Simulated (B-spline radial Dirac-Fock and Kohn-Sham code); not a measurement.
## Hs⁶⁺: non-radiative channels of the L3 vacancy

System: the Hs⁶⁺ ion in the configuration [Rn] 5f14 6d2 (predicted ground configuration).

These are calculated numbers from a radial atomic solver; the model is independent-particle rates on relativistic LDA orbitals of the hole state (multipoles up to L = 3, Coulomb Auger matrix elements, transition energies from Dirac-Fock). Kinetic energies are configuration averages from the vacuum level; the two-hole energies are estimated from single-hole states.

```
transition  kinetic energy (eV)  width (meV)  share (%)
   L3-M1M3               8810.1          187        3.3
   L3-M2M3               9284.9          321        5.7
   L3-M1M5               9909.5          107        1.9
   L3-M2M5              10391.7         78.6        1.4
   L3-M3M3              11398.7          313        5.6
   L3-M3M4              12135.8          362        6.5
   L3-M3M5              12517.8          413        7.4
   L3-M4M5              13241.4          906       16.2
   L3-M5M5              13620.1          543        9.7
   L3-M3N2              15740.5         80.7        1.4
   L3-M3N3              16346.4          140        2.5
   L3-M3N4              16704.5         91.5        1.6
   L3-M3N5              16807.0          103        1.8
   L3-M4N5              17550.7          159        2.8
   L3-M5N4              17821.7          191        3.4
   L3-M5N5              17925.5          220        3.9
```

The listed channels hold 75 % of the non-radiative rate. Summed by principal shells, of 5.59 eV in all: LMM 59.8 %, LMN 28.2 %, LMO 6.7 %, LNN 3.0 %, LNO 1.4 %, LMP 0.6 %.
